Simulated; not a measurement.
Input (B2GP-PLYP/def2-TZVPD):

Input:
```yaml
crystal:
  periodic: [false, false, false]
  atoms:
    - {symbol: Rb, position_ang: [0.00000000, 0.00000000, 0.00000000]}
basis:
  gaussian:
    orbitals: def2-TZVPD
hamiltonian:
  xc: {name: B2GP-PLYP}
magnetization: {spin_polarized: true, initial_magnetization: 1}
correlation: {electrons: outside_noble_gas}
scf: {lower_state_search: full}
```

Output:

```
Functional definition: B2GP-PLYP
integrals: 0.01 GiB planned
173 factors; integrals over basis functions are off by at most 1.4e-4 eV
mean field: 0.10 GiB planned
mean field evaluation 1: about -651.8240 eV, gradient 5.7e-1 eV
mean field evaluation 2: about -651.8237 eV, gradient 5.7e-1 eV
mean field evaluation 4: about -651.8443 eV, gradient 5.1e-2 eV
mean field evaluation 8: about -651.8442 eV, gradient 5.2e-4 eV
mean field evaluation 16: about -651.0283 eV, gradient 3.4e0 eV
mean field evaluation 32: about -651.8442 eV, gradient 7.8e-5 eV
mean field evaluation 64: about -631.6138 eV, gradient 1.2e1 eV
mean field -651.84419654 eV, -23.9548323870 hartree, gradient 3.3e-6 eV, S^2 0.750133; 6 other end points of the search recorded, 0 dependent functions left out
4 core orbitals not correlated
reference -651.84426891 eV, -23.9548350466 hartree; 1, 0 occupied and 28, 29 virtual orbitals, 173 factors
second order 0.00000000 eV of doubles, -0.00000000 eV of singles
Total energy: -651.84426891 eV, -23.9548350466 hartree
```
